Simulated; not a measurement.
Consider the ligand exchange at a Ga–C bond: `C[CH](N)[GaH2]` + `PS` → `S[PH][GaH2]` + `CCN`.

Isolated molecules relaxed with PBE0-D4/def2-TZVP; ΔE leaves out vibrations. CBS: MP2 limit from def2 TZ/QZ plus the TZ coupled-cluster correction, frozen cores. This one scheme is used for every species. Functionals use def2-TZVPP. For Ga outer-core shells are correlated without core-valence functions, which leaves a few kJ/mol of doubt a bond. Scalar relativity is left out up to krypton. One conformer a species, not always the lowest. Close contacts that the SMILES don't draw, and that count in the energies: Ga···N 2.54 Å in `C[CH](N)[GaH2]`; Ga···S 2.53 Å in `S[PH][GaH2]`.

CCSD(T)/CBS gives -93.3 kJ/mol.

Q: Another level gave -93.1 kJ/mol. Which?
A. CAM-B3LYP-D4/def2-TZVPP
B. PBE0-D4/def2-TZVPP
C. BLYP/def2-TZVPP
D. HF/def2-TZVPP

A: D. HF/def2-TZVPP -93.1, PBE0-D4 -99.3, CAM-B3LYP-D4 -87.7, BLYP -83.6 kJ/mol.

Largest T1 diagnostic among the species: 0.014.

From PBE to PBE0 (25 % exact exchange), in def2-TZVPP and without D4, ΔE moves by −5.3 kJ/mol. Leaving LDA and LC-ωPBE aside and taking each functional with its dispersion term where it has one, the values, not all of them listed here, spread over 16.9 kJ/mol, from PBE-QIDH to BLYP-D4.

CCSD(T)/CBS has its own doubt, a few kJ/mol and more with outer-core shells, so smaller differences from it don't rank the levels.

Wall-clock times of runs on species here (5 to 12 atoms): BLYP-D4/def2-TZVPP single point (4 runs), 0.85 to 3.4 s each on 2 threads; PBE0-D4/def2-TZVP vibrational analysis (4 runs), 20 s to 2 min each on 2 threads, plus one NVIDIA H100 GPU for one of the runs. They ran on various AMD EPYC and Arm Neoverse processors (where recorded). Some hosts and some GPUs were shared, and the program was a development build.
